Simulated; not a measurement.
`[F][Ge]([F])([SiH3])[Cl]` + `NC(Cl)=[Se]` → `[SiH3]NC(Cl)=[Se]` + `[F][GeH]([F])[Cl]` at 298.15 K and 1 bar (cleavage of the Si–Ge bond).

Gas-phase electronic energies from the program, PBE0-D4/def2-TZVP geometries. CBS: MP2 limit from def2 TZ/QZ plus the TZ coupled-cluster correction, frozen cores. For Ge, Se outer-core shells are correlated without core-valence functions, which leaves a few kJ/mol of doubt a bond. Scalar relativity is left out up to krypton. One conformer a species, not always the lowest.

```csv
species,CCSD(T)/CBS energy (Eh),H − E (kJ/mol),S (J/(mol·K))
`[F][Ge]([F])([SiH3])[Cl]`,-3026.48035,105.7,381.5
`NC(Cl)=[Se]`,-2954.42713,104.5,307.8
`[SiH3]NC(Cl)=[Se]`,-3244.72566,150.7,354.7
`[F][GeH]([F])[Cl]`,-2736.19042,53.3,315.5
```

H − E and S are ideal-gas, rigid-rotor, harmonic terms from PBE0-D4/def2-TZVP, for one conformer and one mirror image of each species. 1 Eh = 2625.50 kJ/mol, R = 8.31446 J/(mol·K).

Q: By hand: ΔE, ΔH, ΔS and ΔG.

A: ΔE = (-3244.72566) + (-2736.19042) − (-3026.48035) − (-2954.42713) = -0.00860 Eh = -22.6 kJ/mol. Δ(H − E) = 150.7 + 53.3 − 105.7 − 104.5 = -6.2, so ΔH = -28.8 kJ/mol. ΔS = 354.7 + 315.5 − 381.5 − 307.8 = -19.1 J/(mol·K). ΔG = -28.8 − 298.15 × (-19.1)/1000 = -23.1 kJ/mol.

Q: By hand: the equilibrium constant, and the temperature at which ΔG would vanish if ΔH and ΔS stayed fixed.

A: log₁₀ K = −ΔG/(RT ln 10) = 4.0. ΔG = 0 at ΔH/ΔS = 1508 K, though so small a ΔS makes that figure unsure.

ΔH outweighs TΔS. A doubt of 5 kJ/mol in ΔE shifts log₁₀ K by 0.9 here. Other conformers and mirror images would add mixing entropy, several J/(mol·K) or more a flexible species. These are equilibria of isolated gas molecules and say nothing of rates. Largest T1 diagnostic: 0.016 (customary marks: 0.02 for closed shells, 0.045 for open ones).

Wall times of runs on species here (5 to 9 atoms): PBE0-D4/def2-TZVP relaxation (4 runs), 24 to 51 s each; PBE0-D4/def2-TZVP vibrational analysis (4 runs), 49 s to 2.8 min each. They ran on 2 to 4 threads of various AMD EPYC and Arm Neoverse processors (where recorded). Some hosts were shared with other jobs. The program was a development build.
